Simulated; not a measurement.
The carbon ion C+, configuration [He] 2s1.75 2p1 3s0.25 (fractional occupations, a model configuration).

Method: scalar-relativistic Kohn-Sham, BP86, spin-unpolarised, spherical densities, finite nucleus; Fermi nuclear charge, rms radius 2.4702 fm; computed with a radial shooting solver on a logarithmic mesh with Libxc functionals.

Energy parts (eV):
| part | energy |
|---|---|
| total | -1012.766 |
| kinetic | 1010.779 |
| electron-nucleus | -2290.726 |
| Hartree | 395.844 |
| exchange-correlation | -128.664 |

Orbitals (lengths in bohr, moments of r in powers of bohr):
| orbital | occ. | eigenvalue (eV) | <r^2> |
|---|---|---|---|
| 1s | 2 | -291.7021 | 0.09888 |
| 2s | 1.75 | -27.7143 | 2.469 |
| 2p | 1 | -18.9274 | 2.674 |
| 3s | 0.25 | -6.0727 | 24.89 |

The highest occupied level is 3s at -6.073 eV. Summed over all electrons, <r^2> = 13.42 bohr^2, which gives a Langevin (diamagnetic) susceptibility term of -10.6 x 10^-6 cm^3/mol.

Timing: the calculation behind this needed 0.05 s of wall time on one thread (processor not recorded).
